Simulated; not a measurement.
Values are calculated unless marked as measured or tabulated.
All-electron atom: Am3+ in [Rn] 5f6. Code: a radial shooting solver on a logarithmic mesh with Libxc functionals. Model: Dirac Kohn-Sham, PBE, spin-unpolarised, spherical densities, finite nucleus; open shells fill j = l - 1/2 first; Fermi nuclear charge, rms radius 5.9048 fm.

Normalised radial functions P(r) = r R(r) (large component), r in bohr:

r	5p3/2	5f7/2
0.0007119	0.0019	0.0000
0.0009496	0.0031	0.0000
0.001277	0.0054	0.0000
0.001716	0.0092	0.0000
0.002308	0.0155	0.0000
0.003078	0.0257	0.0000
0.004138	0.0425	0.0000
0.005564	0.0689	0.0000
0.00748	0.1091	0.0000
0.009977	0.1649	0.0001
0.01341	0.2404	0.0004
0.01803	0.3269	0.0011
0.02405	0.3989	0.0031
0.03234	0.4141	0.0083
0.04348	0.3056	0.0211
0.05845	0.0318	0.0500
0.07796	-0.3319	0.1059
0.1048	-0.5733	0.2039
0.1409	-0.3750	0.3371
0.1895	0.2766	0.4557
0.2527	0.8016	0.4609
0.3398	0.5148	0.2557
0.4568	-0.5319	-0.1586
0.6142	-1.3490	-0.6233
0.8191	-1.2615	-0.9078
1.101	-0.6501	-0.9214
1.481	-0.1899	-0.7278
1.975	-0.0312	-0.4714
2.655	-0.0022	-0.2408
3.57	-0.0001	-0.0929
4.799	0.0000	-0.0237

5p3/2: eigenvalue -243.04 eV, 3 radial nodes at r = 0.0600, 0.169, 0.398 bohr, <r> = 0.729 bohr, 90 % of the charge inside 1.04 bohr. 5f7/2 (empty): eigenvalue -28.408 eV, 1 radial node at r = 0.413 bohr, <r> = 1.27 bohr, 90 % of the charge inside 2.03 bohr.

Cost: the calculation behind this needed 0.26 s (wall time) on one thread (processor not recorded).
